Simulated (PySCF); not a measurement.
Isomers of C6H11O2P, one GFN2-xTB conformer each. Single-point energies are computed at PBE0/pcSseg-1 (PySCF, gas phase, no added dispersion term), electronic only.

Task: Rank them by PBE0/pcSseg-1 energy, lowest first (kcal/mol).
A. `[CH3:1][O:2][CH2:3][P:4]1[C:5]([CH3:6])=[C:7]1[O:8][CH3:9]` with C1–O2–C3–P4 175°, O2–C3–P4–C5 104°, C5–C7–O8–C9 178°
B. `[CH2:1]=[C:2]([CH3:3])[P@:4](=[O:5])([OH:6])/[CH:7]=[CH:8]\[CH3:9]` with C1–C2–P4–O5 149°, C2–P4–O6–H 111°, C2–P4–C7–C8 -88°
C. `[CH:1]#[C:2][P@:3](=[O:4])([OH:5])[C:6]([CH3:7])([CH3:8])[CH3:9]` with C2–P3–O5–H 112°
D. `[CH3:1][P:2]1(=[O:3])[CH2:4][CH2:5][C:6](=[O:7])[CH2:8][CH2:9]1` with C1–P2–C4–C5 -170°, P2–C4–C5–C6 63°, C4–C5–C6–O7 111°, C5–C6–C8–C9 67°
E. `[CH3:1][C:2](=[O:3])[CH2:4][P:5]1(=[O:6])[CH2:7][CH2:8][CH2:9]1` with C1–C2–C4–P5 -92°, C2–C4–P5–O6 65°, C4–P5–C7–C8 91°, P5–C7–C8–C9 16°, C7–C8–C9–P5 -16°, C4–P5–C9–C8 -92°
F. `[CH3:1]/[CH:2]=[CH:3]\[P@H:4](=[O:5])[CH2:6][C:7]([CH3:8])=[O:9]` with C2–C3–P4–O5 -73°, C3–P4–C6–C7 -172°, P4–C6–C7–C8 -98°
G. `[CH2:1]=[CH:2][P@:3](=[O:4])([CH2:5][CH3:6])[C:7]([CH3:8])=[O:9]` with C1–C2–P3–O4 1°, C2–P3–C5–C6 -179°, C2–P3–C7–C8 -121°
H. `[CH3:1][O:2][C:3]1=[CH:4][CH2:5][P:6]([CH2:7][OH:8])[CH2:9]1` with C1–O2–C3–C4 1°, C5–P6–C7–O8 163°, P6–C7–O8–H 61°, C3–C4–C5–P6 -12°, C4–C5–P6–C7 -81°, C5–P6–C9–C3 -15°, O2–C3–C9–P6 -170°
I. `[O:1]=[P@@H:2]([CH2:3][OH:4])[C:5]1=[CH:6][CH2:7][CH2:8][CH2:9]1` with O1–P2–C3–O4 -48°, P2–C3–O4–H 44°, O1–P2–C5–C6 150°, C5–C6–C7–C8 11°, C6–C7–C8–C9 -17°, C7–C8–C9–C5 17°, P2–C5–C9–C8 169°
J. `[CH3:1][C:2](=[O:3])[P:4]1[CH2:5][CH2:6][O:7][CH2:8][CH2:9]1` with C1–C2–P4–C5 60°, C2–P4–C5–C6 58°, P4–C5–C6–O7 60°, C5–C6–O7–C8 -70°, C6–O7–C8–C9 68°

Result: D (0.0), E (16.2), B (20.6), G (29.4), J (31.5), F (31.6), I (33.6), C (34.9), H (47.7), A (90.9).

As drawn, the lowest has a C=O bond and a P=O bond, which the highest lacks; the highest has a three-membered ring and a C=C bond outside aromatic rings, which the lowest lacks. Neighbours under 2.5 kcal/mol apart (C=C[P@](=O)(CC)C(C)=O and CC(=O)P1CCOCC1; CC(=O)P1CCOCC1 and C/C=C\[P@H](=O)CC(C)=O; C/C=C\[P@H](=O)CC(C)=O and O=[P@@H](CO)C1=CCCC1; O=[P@@H](CO)C1=CCCC1 and C#C[P@](=O)(O)C(C)(C)C) can change places with a better method, another conformer or zero-point energy. GFN2-xTB itself gives, in the same order: 0.0, 14.3, 16.4, 34.8, 44.8, 25.2, 18.8, 21.3, 53.7, 89.5. Both levels put the same isomer lowest; measured from each level's own lowest isomer, the values differ by up to 14.8 kcal/mol (O=[P@@H](CO)C1=CCCC1: 18.8 against 33.6).

Task: Which frontier levels, dipoles and rotational constants go with these structures?

Result: 
```csv
SMILES,"HOMO (eV, PBE0/pcSseg-1)",LUMO (eV),dipole (D),"A, B, C (MHz)"
CP1(=O)CCC(=O)CC1,-7.30,-0.70,3.00,"2599, 1025, 951.0"
CC(=O)CP1(=O)CCC1,-7.41,-0.73,3.34,"2482, 1046, 895.9"
C=C(C)[P@](=O)(O)/C=C\C,-7.57,-0.79,2.49,"1714, 1176, 994.9"
C=C[P@](=O)(CC)C(C)=O,-6.98,-1.50,1.11,"1503, 1259, 989.6"
CC(=O)P1CCOCC1,-6.50,-0.97,2.22,"2015, 1187, 1072"
C/C=C\[P@H](=O)CC(C)=O,-7.39,-0.90,3.92,"3253, 702.5, 688.7"
O=[P@@H](CO)C1=CCCC1,-7.31,-0.71,4.47,"3209, 741.7, 685.8"
C#C[P@](=O)(O)C(C)(C)C,-8.06,-0.28,2.66,"1776, 1269, 1085"
COC1=CCP(CO)C1,-6.45,0.70,1.99,"2396, 870.4, 759.8"
COCP1C(C)=C1OC,-5.90,0.47,1.72,"1625, 1040, 766.2"
```

Run times: 10 timed runs behind this (PBE0/pcSseg-1 NMR shielding; inputs of 20 atoms) took 40 s to 2.4 min of wall time each (median 1.7 min), on one thread of Arm Neoverse V1 (where recorded). Some hosts were shared, so the times are rough.
